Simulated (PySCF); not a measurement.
# Excitation energy of Rn by level of theory

Rn [Rn] (1S) → Rn [Xe] 4f14 5d10 6s2 6p5 7s1 (3P), as a difference of total energies. All numbers are calculated (PySCF 2.14, the spin-free X2C one-electron Hamiltonian (Gaussian nucleus), in aug-cc-pwCVTZ-DK3 (11s10p8d5f1g, 125 functions)). The calculations carry no spin-orbit coupling.

```json
{"method": "UHF", "excitation energy (eV)": "7.570"}
{"method": "M06-2X", "excitation energy (eV)": "7.916"}
{"method": "BP86", "excitation energy (eV)": "7.794"}
```

The promoted electron is Rydberg-like, and one or two diffuse shells describe it only roughly, which tends to raise the upper state.
